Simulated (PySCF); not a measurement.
C$_{3}$H$_{6}$NO, charge -1, singlet, geometry from GFN2-xTB (a state made from the parent by changing its charge) (in this run its highest filled SCF level lies above zero, so its values depend strongly on the basis, on diffuse functions most of all), with bond 9-4 at 1.5 times its length; HF/STO-3G in PySCF.

The PySCF input:
```python
from pyscf import gto, scf

mol = gto.M(
    atom='''
C     1.686782    0.213146    0.659162
N     0.866048    0.178313   -0.509065
C    -0.413822   -0.032492   -0.405339
C    -1.055352   -0.249012    1.010670
O    -1.196311   -0.077274   -1.376735
H     2.719674    0.402550    0.338236
H     1.417861    1.013374    1.377263
H     1.694100   -0.733630    1.235282
H    -2.661856   -0.488941    0.837251
H    -0.889235    0.625205    1.643120
H    -0.613536   -1.118384    1.501417
''',
    basis='sto-3g',
    charge=-1,
    spin=0,
    verbose=4,
)

mf = scf.RHF(mol)
mf.kernel()
mo_i, mo_e, stable_i, stable_e = mf.stability(internal=True, external=True, return_status=True, nroots=6, tol=1e-6)
print('internally stable:', stable_i, ' externally stable:', stable_e)
if not stable_e:
    umf = mf.to_uhf() if not hasattr(mf, 'xc') else mf.to_uks()
    umf.scf_summary = {}
    umf.kernel(umf.make_rdm1(mo_e, umf.mo_occ))
mf.analyze()
```

The log (banner, timings and long lists left out):

```
PySCF version 2.14.0

[INPUT] verbose = 4
[INPUT] num. atoms = 11
[INPUT] num. electrons = 40
[INPUT] charge = -1
[INPUT] spin (= nelec alpha-beta = 2S) = 0
[INPUT] symmetry False subgroup None
[INPUT] Mole.unit = angstrom
[INPUT] Symbol           X                Y                Z      unit          X                Y                Z       unit  Magmom
[...]
nuclear repulsion = 169.056940506212
number of shells = 21
number of NR pGTOs = 93
number of NR cGTOs = 31
basis = sto-3g
ecp = {}

******** <class 'pyscf.scf.hf.RHF'> ********
method = RHF
initial guess = minao
damping factor = 0
level_shift factor = 0
DIIS = <class 'pyscf.scf.diis.CDIIS'>
diis_start_cycle = 1
diis_space = 8
diis_damp = 0
SCF conv_tol = 1e-09
SCF conv_tol_grad = None
SCF max_cycles = 50
direct_scf = True
direct_scf_tol = 1e-13
Set gradient conv threshold to 3.16228e-05
Initial guess from minao.
init E= -243.746412177328
cycle= 1 E= -242.785593980696  delta_E= 0.961  |g|= 0.687  |ddm|= 4.21
cycle= 2 E= -242.929002645855  delta_E= -0.143  |g|= 0.344  |ddm|= 1.35
cycle= 3 E= -242.961584997267  delta_E= -0.0326  |g|= 0.0564  |ddm|= 0.476
cycle= 4 E= -242.963055464673  delta_E= -0.00147  |g|= 0.0215  |ddm|= 0.115
cycle= 5 E= -242.963236929242  delta_E= -0.000181  |g|= 0.00455  |ddm|= 0.0378
cycle= 6 E= -242.963255782112  delta_E= -1.89e-05  |g|= 0.00205  |ddm|= 0.0151
cycle= 7 E= -242.963258274128  delta_E= -2.49e-06  |g|= 0.000727  |ddm|= 0.00493
cycle= 8 E= -242.963258702169  delta_E= -4.28e-07  |g|= 0.000216  |ddm|= 0.00245
cycle= 9 E= -242.963258737265  delta_E= -3.51e-08  |g|= 4.48e-05  |ddm|= 0.000772
cycle= 10 E= -242.963258738871  delta_E= -1.61e-09  |g|= 1.38e-05  |ddm|= 0.000142
cycle= 11 E= -242.96325873909  delta_E= -2.19e-10  |g|= 5e-06  |ddm|= 4.92e-05
Extra cycle  E= -242.96325873911  delta_E= -2.07e-11  |g|= 2.45e-06  |ddm|= 1.23e-05
converged SCF energy = -242.96325873911
rhf_internal: lowest eigs of H = [0.92216535 1.05679563 1.07389041 1.27626727 1.29802709 1.55488104]
<class 'pyscf.scf.hf.RHF'> wavefunction is stable in the internal stability analysis
rhf_real2complex: lowest eigs of H = [0.20672793 0.25770686 0.25784549 0.26915547 0.30057747 0.3376338 ]
<class 'pyscf.scf.hf.RHF'> wavefunction is stable in the real -> complex stability analysis
rhf_external: lowest eigs of H = [-0.03851106 -0.01788503  0.17646211  0.20074684  0.22637     0.23395664]
<class 'pyscf.scf.hf.RHF'> wavefunction has an RHF/RKS -> UHF/UKS instability
[...]
internally stable: True  externally stable: False
[...]
cycle= 2 E= -242.960319389218  delta_E= -0.0284  |g|= 0.0436  |ddm|=  0.3
cycle= 3 E= -242.963797559796  delta_E= -0.00348  |g|= 0.0163  |ddm|= 0.127
cycle= 4 E= -242.964201961196  delta_E= -0.000404  |g|= 0.0111  |ddm|= 0.0296
cycle= 5 E= -242.964687390495  delta_E= -0.000485  |g|= 0.0073  |ddm|= 0.046
cycle= 6 E= -242.965025219431  delta_E= -0.000338  |g|= 0.00401  |ddm|= 0.0545
cycle= 7 E= -242.965130163592  delta_E= -0.000105  |g|= 0.00198  |ddm|= 0.0351
cycle= 8 E= -242.965159177486  delta_E= -2.9e-05  |g|= 0.00071  |ddm|= 0.0264
cycle= 9 E= -242.96516111653  delta_E= -1.94e-06  |g|= 0.000306  |ddm|= 0.00562
cycle= 10 E= -242.965161440773  delta_E= -3.24e-07  |g|= 0.00022  |ddm|= 0.00135
cycle= 11 E= -242.965161632135  delta_E= -1.91e-07  |g|= 0.000215  |ddm|= 0.000858
cycle= 12 E= -242.965161683913  delta_E= -5.18e-08  |g|= 0.000216  |ddm|= 0.000211
cycle= 13 E= -242.965161003373  delta_E= 6.81e-07  |g|= 0.000192  |ddm|= 0.00297
cycle= 14 E= -242.965159621495  delta_E= 1.38e-06  |g|= 0.000121  |ddm|= 0.00867
cycle= 15 E= -242.965159162647  delta_E= 4.59e-07  |g|= 5.1e-05  |ddm|= 0.00728
cycle= 16 E= -242.965159152058  delta_E= 1.06e-08  |g|= 2.28e-05  |ddm|= 0.00148
cycle= 17 E= -242.965159153024  delta_E= -9.66e-10  |g|= 1.15e-05  |ddm|= 0.000321
Extra cycle  E= -242.965159153259  delta_E= -2.35e-10  |g|= 8.36e-06  |ddm|= 2.2e-05
converged SCF energy = -242.965159153259  <S^2> = 0.1879114  2S+1 = 1.3234975
**** SCF Summaries ****
Total Energy =                        -242.963258739110358
Nuclear Repulsion Energy =             169.056940506211561
One-electron Energy =                 -678.823157781073746
Two-electron Energy =                  266.802958535751827
Two-electron Coulomb Energy =          299.890736162581788
DFT Exchange-Correlation Energy =      -33.087777626829961
**** MO energy ****
[...]
 ** Mulliken pop on meta-lowdin orthogonal AOs  **
 ** Mulliken pop  **
[...]
 ** Mulliken atomic charges  **
charge of    0C =     -0.03319
charge of    1N =     -0.46745
charge of    2C =      0.15660
charge of    3C =     -0.07757
charge of    4O =     -0.43083
charge of    5H =     -0.01169
charge of    6H =     -0.02538
charge of    7H =     -0.02538
charge of    8H =     -0.09385
charge of    9H =      0.00437
charge of   10H =      0.00437

WARN: System has nonzero charge -1; the dipole moment is origin-dependent.
Location of origin: [0. 0. 0.]

Dipole moment(X, Y, Z, Debye):  0.83617, -0.20751,  4.18014
```
